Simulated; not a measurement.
Reactions of F2H4OSiSn (`[F][SnH]([F])[O][SiH3]`).

Isolated molecules relaxed with PBE0-D4/def2-TZVP; ΔE leaves out vibrations. CCSD(T)/CBS is the MP2 limit (def2-TZVPP, def2-QZVPP) plus CCSD(T) − MP2 in def2-TZVPP, frozen cores. This one scheme is used for every species. Functionals use def2-TZVPP. def2 core potentials past Kr. For Br, Ge, I, In, Sn outer-core shells are correlated without core-valence functions, which leaves a few kJ/mol of doubt a bond. Scalar relativity is left out up to krypton. One conformer a species, not always the lowest.

| reaction | r2SCAN-D4 (eV) | HF/CBS(def2) (eV) | PBE0-D4 (eV) | B2PLYP (eV) | CCSD(T)/CBS(def2) (eV) |
| --- | --- | --- | --- | --- | --- |
| `[F][SnH]([F])[O][SiH3]` + `SC1CO1` → `[SiH3]SC1CO1` + `[OH][SnH]([F])[F]` | 0.35 | 0.68 | 0.29 | 0.45 | 0.43 |
| `[F][SnH]([F])[O][SiH3]` + HI → `[F][SnH]([F])[I]` + `O[SiH3]` | -0.71 | -0.64 | -0.77 | -0.66 | -0.67 |
| `[F][SnH]([F])[O][SiH3]` + `[NH2][GeH2][OH]` → `[OH][GeH2][NH][SiH3]` + `[OH][SnH]([F])[F]` | 0.36 | 0.53 | 0.31 | 0.38 | 0.38 |
| `[F][SnH]([F])[O][SiH3]` + `S=[CH][GeH3]` → `[SiH3][C](=S)[GeH3]` + `[OH][SnH]([F])[F]` | 1.00 | 1.38 | 0.94 | 1.08 | 1.04 |
| `[F][SnH]([F])[O][SiH3]` + `O[SiH](Br)O[SiH3]` → `[SiH3]O[SiH](Br)O[SiH3]` + `[OH][SnH]([F])[F]` | -0.07 | -0.03 | -0.08 | -0.06 | -0.05 |
| `[F][SnH]([F])[O][SiH3]` + `[NH2][InH][OH]` → `[OH][InH][NH][SiH3]` + `[OH][SnH]([F])[F]` | 0.38 | 0.54 | 0.35 | 0.41 | 0.40 |
| `[F][SnH]([F])[O][SiH3]` + `N=C=O` → `O=C=[N][SnH]([F])[F]` + `O[SiH3]` | 0.01 | -0.07 | -0.04 | -0.02 | 0.00 |
| `[F][SnH]([F])[O][SiH3]` + `[CH2]1[NH][AlH]1` → `[SiH3][N]1[CH2][AlH]1` + `[OH][SnH]([F])[F]` | 0.26 | 0.42 | 0.23 | 0.29 | 0.31 |

Largest T1 diagnostic: 0.018, for `N=C=O`.

Wall times of runs on species here (2 to 13 atoms): PBE0-D4/def2-TZVPP single point (19 runs), 0.35 to 4.8 s each on 2 to 4 threads, plus one NVIDIA H100 GPU for one of the runs; PBE0-D4/def2-TZVP vibrational analysis (15 runs), 3.6 s to 3.4 min each on 2 to 4 threads, plus one NVIDIA H100 GPU for one of the runs. They ran on various AMD EPYC, Arm Neoverse and Intel Xeon processors (where recorded). Some hosts and some GPUs were shared, and the program was a development build.
